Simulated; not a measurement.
Reactions of CH₄Cl₂GeS, SMILES `[SH][GeH2][CH](Cl)Cl`.

Gas-phase electronic energies from the program, PBE0-D4/def2-TZVP geometries. CCSD(T)/CBS is the MP2 limit (def2-TZVPP, def2-QZVPP) plus CCSD(T) − MP2 in def2-TZVPP, frozen cores. This one scheme is used for every species, atoms too. DFT in def2-TZVPP. Open shells (•) are unrestricted, without spin–orbit coupling. Spin–orbit coupling would lower the free atoms: a little for C, Cl, S; clearly for Ge. def2 core potentials past Kr. For Ge, I outer-core shells are correlated without core-valence functions, so the limit isn't a true one: a few kJ/mol of doubt a bond, and 10 to 20 or more in all where bonds break to atoms. Scalar relativity is left out up to krypton. Each species was taken in one conformer, which may not be the lowest.

| reaction | B2PLYP (kJ/mol) | CCSD(T)/CBS(def2) (kJ/mol) |
| --- | --- | --- |
| `[SH][GeH2][CH](Cl)Cl` + HI → `ClC(Cl)I` + `[SH][GeH3]` | 50 | 52 |
| `[SH][GeH2][CH](Cl)Cl` + CH₃OH → `C[O][GeH2][SH]` + `ClCCl` | -61 | -50 |
| `[SH][GeH2][CH](Cl)Cl` + CH₃OH → `[CH3][GeH2][SH]` + `OC(Cl)Cl` | -54 | -46 |
| `[SH][GeH2][CH](Cl)Cl` → `ClCCl` + `[SH][GeH]` | 65 | 84 |
| `[SH][GeH2][CH](Cl)Cl` + `[SiH3]O[SiH3]` → `[SiH3][O][GeH2][SH]` + `[SiH3]C(Cl)Cl` | 48 | 51 |
| `[SH][GeH2][CH](Cl)Cl` → C• + 2 Cl• + Ge• + 4 H• + S• | 2574 | 2644 |
| `[SH][GeH2][CH](Cl)Cl` + `BF` → `F[BH][GeH2][SH]` + `ClCCl` | -5 | 1 |
| `[SH][GeH2][CH](Cl)Cl` + `CC[SiH2]O` → `O[SiH2][GeH2][SH]` + `CCC(Cl)Cl` | -9 | -8 |
| `[SH][GeH2][CH](Cl)Cl` + `O[SiH3]` → `[SiH3][O][GeH2][SH]` + `ClCCl` | -72 | -62 |
| `[SH][GeH2][CH](Cl)Cl` → `Cl[C]Cl` + `[SH][GeH3]` | 310 | 326 |

Largest T1 diagnostic: 0.020, for `Cl[C]Cl`.

Wall-clock times of runs on species here (2 to 12 atoms): PBE0-D4/def2-TZVPP single point (20 runs), 0.3 to 6 s each; PBE0-D4/def2-TZVP vibrational analysis (16 runs), 2.1 s to 2.7 min each. They ran on 2 to 4 threads of various AMD EPYC, Arm Neoverse and Intel Xeon processors (where recorded). Some hosts were shared with other jobs. The program was a development build.
